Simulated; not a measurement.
A search over several starts for the lowest SCF solution of the cluster IrC6⁻ at the given spin, in a small basis.

```yaml
crystal:
  periodic: [false, false, false]
  atoms:
    - {symbol: Ir, position_ang: [-0.103935, 1.837247, 0.080922]}
    - {symbol: C, position_ang: [-2.648240, -1.538303, -0.124477]}
    - {symbol: C, position_ang: [1.628861, 1.112255, 0.082178]}
    - {symbol: C, position_ang: [-1.589787, -0.836863, -0.067923]}
    - {symbol: C, position_ang: [0.926062, -0.298097, 0.005687]}
    - {symbol: C, position_ang: [2.270315, -0.241431, 0.033039]}
    - {symbol: C, position_ang: [-0.483286, -0.034809, -0.009437]}
basis:
  gaussian: {orbitals: def2-SVP, initial_orbitals: start.molden}
total_charge: -1
hamiltonian: {xc: pbe0, dispersion: d4}
output: {orbitals: {seedname: orbitals}}
```

The file start.molden holds the orbitals of an earlier run on this structure, at another level or in another basis.

```sh
$ dft run in.yaml --threads 4 --pin off --events-out ev --progress --plain --max-ram 4787MiB
```

Output, abridged:

```
Functional definition: PBE0
1305 factors; their error is unknown
mean field evaluation 1: about -9040.2355 eV, gradient 1.7e1 eV
mean field evaluation 2: about -9040.3807 eV, gradient 3.4e-1 eV
mean field evaluation 4: about -9040.4844 eV, gradient 2.8e-1 eV
mean field evaluation 8: about -9040.4846 eV, gradient 2.0e-5 eV
mean field evaluation 16: about -9040.3800 eV, gradient 1.1e0 eV
mean field evaluation 32: about -9040.4846 eV, gradient 1.7e-4 eV
mean field -9040.48456010 eV, -332.2316797231 hartree, gradient 2.0e-5 eV, S^2 0.000000; 1 other end points of the search recorded, 0 dependent functions left out
reference -9040.48458494 eV, -332.2316806359 hartree; 27, 27 occupied and 89, 89 virtual orbitals, 1305 factors
Total energy: -9040.72808859 eV, -332.2406292302 hartree
```

Hardware: 4 threads of Arm Neoverse V1 on a shared host. Wall time 2.3 s.

In the def2 sets Ir takes a core potential; there is no spin–orbit coupling. The restricted singlet is unstable towards broken spin symmetry in Hartree–Fock (as tested in another run); at PBE0-D4/def2-SVP this wasn't settled. Another isomer (singlet) lies 1.71 eV lower at PBE0-D4/def2-TZVPD; other spin states weren't run for this one.
